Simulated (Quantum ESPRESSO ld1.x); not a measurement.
Input (ld1.x (Quantum ESPRESSO 7.5)):

```
 &input
    zed=43.0,
    iswitch=1,
    rel=1,
    lsd=1,
    dft='PZ',
    config='[Ar] 3d10 4s2 4p5.5 4d5 5s2 4f0.5',
    prefix='ld1',
    max_out_wfc=37,
    file_charge='ld1.rho',
 /
```

It prints:

```
     Program LD1 v.7.5 starts

     --------------------------- All-electron run ----------------------------

     scalar relativistic calculation

     atomic number is 43.00
     dft =PZ   lsd =1 sic =0 latt =0  beta=0.20 tr2=1.0E-14
     Exchange-correlation= PZ
                           (   1   1   0   0   0   0   0)
     mesh =2047 r(mesh) = 100.16310 a.u. xmin = -8.00 dx = 0.00800
     1 Ry =  13.60569312 eV, c = 137.03599908

     n l     nl                  e(Ry)          e(Ha)          e(eV)
     1 0     1S 1( 1.00)     -1532.2162      -766.1081    -20846.8634
     2 0     2S 1( 1.00)      -219.0559      -109.5280     -2980.4076
     2 1     2P 1( 3.00)      -196.2438       -98.1219     -2670.0333
     3 0     3S 1( 1.00)       -38.4879       -19.2440      -523.6548
     3 1     3P 1( 3.00)       -31.0022       -15.5011      -421.8071
     3 2     3D 1( 5.00)       -18.8497        -9.4249      -256.4637
     4 0     4S 1( 1.00)        -5.9015        -2.9508       -80.2942
     4 1     4P 1( 3.00)        -3.8361        -1.9181       -52.1931
     4 2     4D 1( 5.00)        -0.9424        -0.4712       -12.8215
     5 0     5S 1( 1.00)        -0.6571        -0.3285        -8.9397
     4 3     4F 1( 0.50)        -0.0218        -0.0109        -0.2965
     1 0     1S 2( 1.00)     -1532.2082      -766.1041    -20846.7540
     2 0     2S 2( 1.00)      -219.0029      -109.5015     -2979.6866
     2 1     2P 2( 3.00)      -196.1995       -98.0997     -2669.4295
     3 0     3S 2( 1.00)       -38.4451       -19.2225      -523.0722
     3 1     3P 2( 3.00)       -30.9555       -15.4778      -421.1715
     3 2     3D 2( 5.00)       -18.7901        -9.3950      -255.6518
     4 0     4S 2( 1.00)        -5.6385        -2.8193       -76.7162
     4 1     4P 2( 2.50)        -3.5639        -1.7820       -48.4897
     4 2     4D 2( 0.00)        -0.6945        -0.3473        -9.4492
     5 0     5S 2( 1.00)        -0.5637        -0.2819        -7.6700
     4 3     4F 2( 0.00)        -0.0182        -0.0091        -0.2471

     final scf error:  2.3E-15 reached in  74 iterations

     Etot =   -8561.090741 Ry,   -4280.545371 Ha, -116479.573427 eV
     Total magnetization:    6.00 Bohr mag.

     Ekin =    8837.619564 Ry,    4418.809782 Ha,  120241.939721 eV
     Encl =  -20624.181490 Ry,  -10312.090745 Ha, -280606.284272 eV
     Eh   =    3473.024767 Ry,    1736.512383 Ha,   47252.909188 eV
     Exc  =    -247.553582 Ry,    -123.776791 Ha,   -3368.138064 eV

     normalization and overlap integrals

     s(1S/1S) =  1.000000  <r> =   0.0343  <r2> =    0.0016  r(max) =   0.0223
     s(1S/2S) = -0.009480
     s(1S/3S) = -0.003847
     s(1S/4S) = -0.001609
     s(1S/5S) = -0.000544
     s(2S/2S) =  1.000000  <r> =   0.1498  <r2> =    0.0264  r(max) =   0.1268
     s(2S/3S) = -0.002327
     s(2S/4S) = -0.000941
     s(2S/5S) = -0.000317
     s(2P/2P) =  1.000000  <r> =   0.1304  <r2> =    0.0208  r(max) =   0.1005
     s(2P/3P) = -0.001903
     s(2P/4P) = -0.000706
     s(3S/3S) =  1.000000  <r> =   0.4162  <r2> =    0.1984  r(max) =   0.3734
     s(3S/4S) = -0.000606
     s(3S/5S) = -0.000200
     s(3P/3P) =  1.000000  <r> =   0.4170  <r2> =    0.2023  r(max) =   0.3645
     s(3P/4P) = -0.000498
     s(3D/3D) =  1.000000  <r> =   0.3994  <r2> =    0.1915  r(max) =   0.3106
     s(3D/4D) = -0.000287
     s(4S/4S) =  1.000000  <r> =   1.0539  <r2> =    1.2585  r(max) =   0.9444
     s(4S/5S) = -0.000115
     s(4P/4P) =  1.000000  <r> =   1.1644  <r2> =    1.5526  r(max) =   1.0231
     s(4D/4D) =  1.000000  <r> =   1.6132  <r2> =    3.1292  r(max) =   1.2496
     s(5S/5S) =  1.000000  <r> =   2.9787  <r2> =   10.0744  r(max) =   2.5672
     s(4F/4F) =  1.000000  <r> =  26.5526  <r2> =  750.2936  r(max) =  25.5031
     s(1S/1S) =  1.000000  <r> =   0.0343  <r2> =    0.0016  r(max) =   0.0223
     s(1S/2S) = -0.009481
     s(1S/3S) = -0.003847
     s(1S/4S) = -0.001620
     s(1S/5S) = -0.000490
     s(2S/2S) =  1.000000  <r> =   0.1498  <r2> =    0.0264  r(max) =   0.1268
     s(2S/3S) = -0.002327
     s(2S/4S) = -0.000948
     s(2S/5S) = -0.000285
     s(2P/2P) =  1.000000  <r> =   0.1304  <r2> =    0.0208  r(max) =   0.1005
     s(2P/3P) = -0.001903
     s(2P/4P) = -0.000709
     s(3S/3S) =  1.000000  <r> =   0.4161  <r2> =    0.1983  r(max) =   0.3734
     s(3S/4S) = -0.000610
     s(3S/5S) = -0.000180
     s(3P/3P) =  1.000000  <r> =   0.4168  <r2> =    0.2020  r(max) =   0.3645
     s(3P/4P) = -0.000500
     s(3D/3D) =  1.000000  <r> =   0.3990  <r2> =    0.1910  r(max) =   0.3106
     s(3D/4D) = -0.000278
     s(4S/4S) =  1.000000  <r> =   1.0504  <r2> =    1.2516  r(max) =   0.9444
     s(4S/5S) = -0.000104
     s(4P/4P) =  1.000000  <r> =   1.1633  <r2> =    1.5534  r(max) =   1.0149
     s(4D/4D) =  1.000000  <r> =   1.7015  <r2> =    3.5591  r(max) =   1.2596
     s(5S/5S) =  1.000000  <r> =   3.1761  <r2> =   11.4738  r(max) =   2.6934
     s(4F/4F) =  1.000000  <r> =  27.2791  <r2> =  794.3899  r(max) =  26.1226

     ------------------------ End of All-electron run ------------------------
```

Run on one thread of a shared host, so times are rough (Intel(R) Xeon(R) Processor @ 2.60GHz): 1 s of CPU time, 2.2 s wall, 74 iterations on 2047 mesh points.
